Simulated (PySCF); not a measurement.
Bk⁸³⁺ (berkelium, charge +83): UHF calculation

Configuration: [Ne] 3s2 3p2, high-spin 3P determinant. All numbers are calculated (PySCF 2.14, scalar relativity by spin-free X2C-1e, in an uncontracted even-tempered set (16 s from 31 bohr⁻², ratio 2.5; 13 p from 40 bohr⁻², ratio 2.5; 4 d from 150 bohr⁻², ratio 2.7; 4 f from 230 bohr⁻², ratio 2.7)).

* Total energy: -22428.086204 hartree
* One-electron energy: -23821.4574 hartree
* Hartree (Coulomb) energy: 1630.5326 hartree
* Exchange energy: -237.1614 hartree
* ⟨S²⟩: 2.0001
* ⟨L²⟩: 2.000
* Sum of ⟨r⟩: 0.9284 bohr
* Sum of ⟨r²⟩: 0.1004 bohr²
* Traceless quadrupole moment −½Σ⟨3z² − r²⟩ along its main axis: 0.00781 e·bohr²

| shell | electrons | mean orbital energy (hartree) | spread (hartree) | rms radius, mean of both spins (bohr) |
| --- | --- | --- | --- | --- |
| 1s α | 1 | -5171.24964 | 0 | 0.0140 |
| 1s β | 1 | -5170.40130 | 0 | 0.0140 |
| 2s α | 1 | -1226.22813 | 0 | 0.0563 |
| 2s β | 1 | -1225.70239 | 0 | 0.0563 |
| 2p α | 3 | -1061.16495 | 0.55790 | 0.0536 |
| 2p β | 3 | -1060.12830 | 0.58455 | 0.0536 |
| 3s α | 1 | -493.78875 | 0 | 0.137 |
| 3s β | 1 | -490.80546 | 0 | 0.137 |
| 3p α | 2 | -446.32978 | 0 | 0.140 |

Spin-orbit coupling is strong in this species (close to jj coupling), so the high-spin LS determinant is a model state, not a physical level.

Densities and radii are taken from the X2C orbitals without a picture-change correction, which distorts them close to the nucleus.

Spin-orbit constants ζ (cm⁻¹) from the X2C one-electron operator on these orbitals: bare nucleus, nucleus screened by l(l+1)(2l+1)/3 electrons, and screened by the Breit-Pauli mean field of the electrons.

```json
{"shell": "2p", "bare": "23870000", "screened nucleus": "23380000", "mean field": "23270000"}
{"shell": "3p", "bare": "6568000", "screened nucleus": "6433000", "mean field": "6413000"}
```

To first order the Landé constant is A = 3207000 cm⁻¹, so the lowest level has J = 0 and lies 795 eV below the centre of the term. This holds in LS coupling only, and this species is close to jj coupling.
